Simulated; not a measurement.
Cartesian coordinates in Å:
```
F -1.4749 -2.0099 0.2742
Si -1.1735 -0.4938 -0.1023
C 0.5166 -0.2245 -0.8608
Si 0.8035 0.7264 0.7431
O -0.7693 0.3913 1.2386
H -2.3797 0.0169 -0.7842
H 1.1129 -1.1253 -1.0072
H 0.5345 0.3763 -1.7708
H 1.0233 2.1856 0.5935
H 1.8065 0.1569 1.6758
```

Charge 0, multiplicity 1.

Q: List the PBE/def2-TZVPP orbital energies in eV (the Gaussian-basis code of the program). (An estimate is asked.)

A: the program gave: Occupied: -1780.94, -1780.37, -659.96, -510.32, -268.86, -138.51, -138.03, -95.30, -95.26, -95.20, -94.81, -94.74, -94.73, -29.70, -24.91, -17.52, -13.70, -12.66, -11.44, -11.24, -10.77, -10.35, -9.95, -9.24, -9.12, -7.80, -7.69, -7.19. Lowest empty: -1.11, -0.17, 0.08, 0.68, 1.00, 1.22, 1.36, 1.89.
